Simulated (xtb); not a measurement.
Br$_{3}$Ge, charge +1, singlet, from a rough starting geometry (a state made from the parent by changing its charge); GFN2-xTB in xtb.

The xtb input:
```
$ xtb mol.xyz --gfn 2 --chrg 1 --opt vtight --json

# file mol.xyz
4

Br     2.21206261    -0.77673231     0.04242399
Ge    -0.00025855    -0.01742775    -0.03335831
Br    -1.71557716    -1.48716032     0.00205464
Br    -0.37640738     2.21571061    -0.02603220
```

**Question.** Predict the main parts of the log of this xtb run.

**Answer.** 
```
   ID    Z sym.   atoms
    1   35 Br     1, 3, 4
    2   32 Ge     2

           -------------------------------------------------
          |                Calculation Setup                |
           -------------------------------------------------

           -------------------------------------------------
          |                 G F N 2 - x T B                 |
           -------------------------------------------------

          ...................................................
          :                      SETUP                      :
          :.................................................:
          :  # basis functions                  40          :
          :  # atomic orbitals                  36          :
          :  # shells                           12          :
          :  # electrons                        24          :
          :  max. iterations                   250          :
          :  Hamiltonian                  GFN2-xTB          :
          :  restarted?                      false          :
          :  GBSA solvation                  false          :
          :  PC potential                    false          :
          :  electronic temp.          300.0000000     K    :
          :  accuracy                    1.0000000          :
          :  -> integral cutoff          0.2500000E+02      :
          :  -> integral neglect         0.1000000E-07      :
          :  -> SCF convergence          0.1000000E-05 Eh   :
          :  -> wf. convergence          0.1000000E-03 e    :
          :  Broyden damping             0.4000000          :
          :  net charge                          1          :
          :  unpaired electrons                  0          :
          ...................................................

 iter      E             dE          RMSdq      gap      omega  full diag
   1    -13.1614349 -0.131614E+02  0.360E+01    2.29       0.0  T
   2    -11.6889555  0.147248E+01  0.238E+01    4.75       1.0  T
   3    -12.1912040 -0.502249E+00  0.320E+01    1.81       1.0  T
   4    -13.8189398 -0.162774E+01  0.849E+00    2.55       1.0  T
   5    -13.8222486 -0.330879E-02  0.507E+00    2.47       1.0  T
   6    -13.8270480 -0.479942E-02  0.222E+00    2.36       1.0  T
   7    -13.8271390 -0.909796E-04  0.473E-01    2.33       1.0  T
   8    -13.8269790  0.159965E-03  0.316E-01    2.33       1.0  T
   9    -13.8271852 -0.206170E-03  0.109E-01    2.32       1.0  T
  10    -13.8271881 -0.289683E-05  0.116E-01    2.31       1.0  T
  11    -13.8272116 -0.235236E-04  0.469E-02    2.31       1.1  T
  12    -13.8272155 -0.384481E-05  0.508E-02    2.32       1.0  T
  13    -13.8272158 -0.296882E-06  0.391E-02    2.32       1.3  T
  14    -13.8272199 -0.414842E-05  0.116E-02    2.31       4.3  T
  15    -13.8272201 -0.145428E-06  0.265E-03    2.31      18.9  T
  16    -13.8272201 -0.644539E-09  0.132E-03    2.31      37.8  T
  17    -13.8272201 -0.164647E-08  0.180E-04    2.31     277.8  T
  18    -13.8272201 -0.118895E-09  0.542E-05    2.31     922.4  T

   *** convergence criteria satisfied after 18 iterations ***

         :::::::::::::::::::::::::::::::::::::::::::::::::::::
         ::                     SUMMARY                     ::
         :::::::::::::::::::::::::::::::::::::::::::::::::::::
         :: total energy             -13.815084982180 Eh    ::
         :: gradient norm              0.019688956323 Eh/a0 ::
         :: HOMO-LUMO gap              2.313152160862 eV    ::
         ::.................................................::
         :: SCC energy               -13.827218478376 Eh    ::
         :: -> isotropic ES            0.083793888713 Eh    ::
         :: -> anisotropic ES          0.009443870919 Eh    ::
         :: -> anisotropic XC          0.000764049020 Eh    ::
         :: -> dispersion             -0.004772923923 Eh    ::
         :: repulsion energy           0.012133496195 Eh    ::
         :: add. restraining           0.000000000000 Eh    ::
         :: total charge               1.000000000000 e     ::
         :::::::::::::::::::::::::::::::::::::::::::::::::::::

      -----------------------------------------------------------
     |                   =====================                   |
     |                        A N C O P T                        |
     |                   =====================                   |
     |               Approximate Normal Coordinate               |
     |                Rational Function Optimizer                |
      -----------------------------------------------------------
      -----------------------------------------------------------
     |                   =====================                   |
     |                        A N C O P T                        |
     |                   =====================                   |
     |               Approximate Normal Coordinate               |
     |                Rational Function Optimizer                |
      -----------------------------------------------------------

          ...................................................
          :                      SETUP                      :
          :.................................................:
          :   optimization level         verytight          :
          :   max. optcycles                   200          :
          :   ANC micro-cycles                  20          :
          :   degrees of freedom                 6          :
          :.................................................:
          :   RF solver                   davidson          :
          :   write xtbopt.log                true          :
          :   linear?                        false          :
          :   energy convergence         0.1000000E-06 Eh   :
          :   grad. convergence          0.2000000E-03 Eh/α :
          :   maxmium RF displ.          1.0000000          :
[...]
 * total energy  :   -13.8150850 Eh     change       -0.1371347E-11 Eh
 * total energy  :   -13.8151379 Eh     change       -0.5294150E-04 Eh
 * total energy  :   -13.8158738 Eh     change       -0.7358424E-03 Eh
 * total energy  :   -13.8158907 Eh     change       -0.1691157E-04 Eh
 * total energy  :   -13.8158985 Eh     change       -0.7794958E-05 Eh
 * total energy  :   -13.8159018 Eh     change       -0.3283486E-05 Eh
 * total energy  :   -13.8159018 Eh     change       -0.6877118E-08 Eh
 * total energy  :   -13.8159020 Eh     change       -0.2227416E-06 Eh
 * total energy  :   -13.8159020 Eh     change        0.5042851E-08 Eh
 * total energy  :   -13.8159020 Eh     change       -0.9123742E-08 Eh
   *** GEOMETRY OPTIMIZATION CONVERGED AFTER 10 ITERATIONS ***
[...]
          :  Broyden damping             0.4000000          :
          :  net charge                          1          :
          :  unpaired electrons                  0          :
          ...................................................

 iter      E             dE          RMSdq      gap      omega  full diag
   1    -13.8277256 -0.138277E+02  0.610E-05    2.38       0.0  T
   2    -13.8277256 -0.889955E-12  0.550E-05    2.38     908.4  T
   3    -13.8277256  0.216716E-12  0.535E-05    2.38     934.1  T

   *** convergence criteria satisfied after 3 iterations ***

         :::::::::::::::::::::::::::::::::::::::::::::::::::::
         ::                     SUMMARY                     ::
         :::::::::::::::::::::::::::::::::::::::::::::::::::::
         :: total energy             -13.815901989787 Eh    ::
         :: gradient norm              0.000000758751 Eh/a0 ::
         :: HOMO-LUMO gap              2.377323762098 eV    ::
         ::.................................................::
         :: SCC energy               -13.827724010232 Eh    ::
         :: -> isotropic ES            0.083716774841 Eh    ::
         :: -> anisotropic ES          0.009524467759 Eh    ::
         :: -> anisotropic XC          0.000900403225 Eh    ::
         :: -> dispersion             -0.004774553280 Eh    ::
         :: repulsion energy           0.011822020445 Eh    ::
         :: add. restraining           0.000000000000 Eh    ::
         :: total charge               1.000000000000 e     ::
         :::::::::::::::::::::::::::::::::::::::::::::::::::::

           -------------------------------------------------
          |                Property Printout                |
           -------------------------------------------------

    * Orbital Energies and Occupations

         #    Occupation            Energy/Eh            Energy/eV
      -------------------------------------------------------------
         1        2.0000           -1.0560685             -28.7371
         2        2.0000           -1.0560683             -28.7371
         3        2.0000           -1.0551732             -28.7127
         4        2.0000           -0.9024866             -24.5579
         5        2.0000           -0.7173976             -19.5214
         6        2.0000           -0.7173973             -19.5214
         7        2.0000           -0.6833464             -18.5948
         8        2.0000           -0.6728315             -18.3087
         9        2.0000           -0.6728314             -18.3087
        10        2.0000           -0.6727411             -18.3062
        11        2.0000           -0.6727408             -18.3062
        12        2.0000           -0.6630613             -18.0428 (HOMO)
        13                         -0.5756962             -15.6655 (LUMO)
        14                         -0.5062375             -13.7754
        15                         -0.3575244              -9.7287
        16                         -0.3575231              -9.7287
        17                         -0.2343246              -6.3763
        18                         -0.2343244              -6.3763
        19                         -0.2192712              -5.9667
        20                         -0.2192712              -5.9667
        21                         -0.2096251              -5.7042
        22                         -0.2049421              -5.5768
        23                         -0.2005340              -5.4568
       ...                                ...                  ...
        36                          1.6614438              45.2102
      -------------------------------------------------------------
                  HL-Gap            0.0873650 Eh            2.3773 eV
             Fermi-level           -0.6193788 Eh          -16.8542 eV

     #   Z          covCN         q      C6AA      α(0)
     1  35 Br       0.843     0.189   179.679    21.612
     2  32 Ge       2.525     0.434   213.013    28.643
     3  35 Br       0.843     0.189   179.679    21.612
     4  35 Br       0.843     0.189   179.679    21.612

 Mol. C6AA /au·bohr⁶  :       2985.218978
 Mol. C8AA /au·bohr⁸  :     210015.170599
 Mol. α(0) /au        :         93.479174

Wiberg/Mayer (AO) data.
largest (>0.10) Wiberg bond orders for each atom

 ---------------------------------------------------------------------------
     #   Z sym  total        # sym  WBO       # sym  WBO       # sym  WBO
 ---------------------------------------------------------------------------
     1  35 Br   1.675 --     2 Ge   1.236     4 Br   0.220     3 Br   0.220
     2  32 Ge   3.707 --     3 Br   1.236     4 Br   1.236     1 Br   1.236
     3  35 Br   1.675 --     2 Ge   1.236     4 Br   0.220     1 Br   0.220
     4  35 Br   1.675 --     2 Ge   1.236     1 Br   0.220     3 Br   0.220
 ---------------------------------------------------------------------------

Topologies differ in total number of bonds
Writing topology from bond orders to xtbtopo.mol

molecular dipole:
                 x           y           z       tot (Debye)
 q only:        0.057      -0.031      -0.007
   full:        0.057      -0.031      -0.007       0.165
molecular quadrupole (traceless):
                xx          xy          yy          xz          yz          zz
 q only:        2.641      -0.001       2.638       0.094      -0.094      -5.279
  q+dip:        0.036      -0.003       0.033       0.001      -0.001      -0.068
   full:       -1.365      -0.003      -1.368      -0.050       0.049       2.733

optimized geometry written to: xtbopt.xyz

           -------------------------------------------------
          | TOTAL ENERGY              -13.815901989787 Eh   |
          | GRADIENT NORM               0.000000758751 Eh/α |
          | HOMO-LUMO GAP               2.377323762098 eV   |
           -------------------------------------------------

normal termination of xtb
```
